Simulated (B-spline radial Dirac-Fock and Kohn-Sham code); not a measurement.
## X-ray scattering factor of Am⁵⁵⁺

System: the Am⁵⁵⁺ ion in the configuration [Kr] 4d4.

The run's input, task.json:

```json
{"items": [{
  "Z": 95,
  "q": 55,
  "cfg": [[1, 0, 2], [2, 0, 2], [2, 1, 6], [3, 0, 2], [3, 1, 6], [3, 2, 10], [4, 0, 2], [4, 1, 6], [4, 2, 4]],
  "A": 243,
  "rrms": 5.9048,
  "do": ["scatter"],
  "s": [0.0, 0.05, 0.1, 0.15, 0.2, 0.25, 0.3, 0.35, 0.4, 0.45, 0.5, 0.6, 0.7, 0.8, 0.9, 1.0, 1.1, 1.2, 1.4, 1.6, 1.8, 2.0, 2.5, 3.0, 3.5, 4.0, 5.0, 6.0],
  "pz": [0, 0.1, 0.2, 0.3, 0.4, 0.5, 0.6, 0.8, 1.0, 1.2, 1.4, 1.6, 1.8, 2.0, 2.5, 3.0, 4.0, 5.0, 7.0, 10.0, 15.0, 20.0, 30.0, 40.0, 60.0, 100.0],
  "hv_scatter": [5000, 10000, 17479.3, 50000, 100000, 200000, 500000, 1000000]
}]}
```

Run with: `python xray_run.py task.json out`

The computed values come from an atomic code on a B-spline grid: configuration-average Dirac-Fock orbitals. f₀ is the Fourier transform of the spherical electron density, S the Waller-Hartree incoherent function, and s = sin θ/λ.

```
s (Å⁻¹)      f₀       S
      0  40.000   0.000
   0.05  39.971   0.026
    0.1  39.884   0.104
   0.15  39.740   0.232
    0.2  39.541   0.410
   0.25  39.286   0.634
    0.3  38.979   0.904
   0.35  38.621   1.214
    0.4  38.215   1.563
   0.45  37.764   1.947
    0.5  37.271   2.361
    0.6  36.171   3.266
    0.7  34.945   4.248
    0.8  33.623   5.277
    0.9  32.234   6.328
      1  30.808   7.381
    1.1  29.373   8.421
    1.2  27.954   9.439
    1.4  25.239  11.381
    1.6  22.786  13.188
    1.8  20.650  14.862
      2  18.836  16.404
    2.5  15.448  19.695
      3  13.034  22.281
    3.5  11.030  24.386
      4   9.285  26.191
      5   6.735  29.158
      6   5.387  31.420
```

f₀ starts at the number of electrons, 40, and has fallen to half at s ≈ 1.87 Å⁻¹. The sum of ⟨r²⟩ over the electrons is 1.574 bohr².
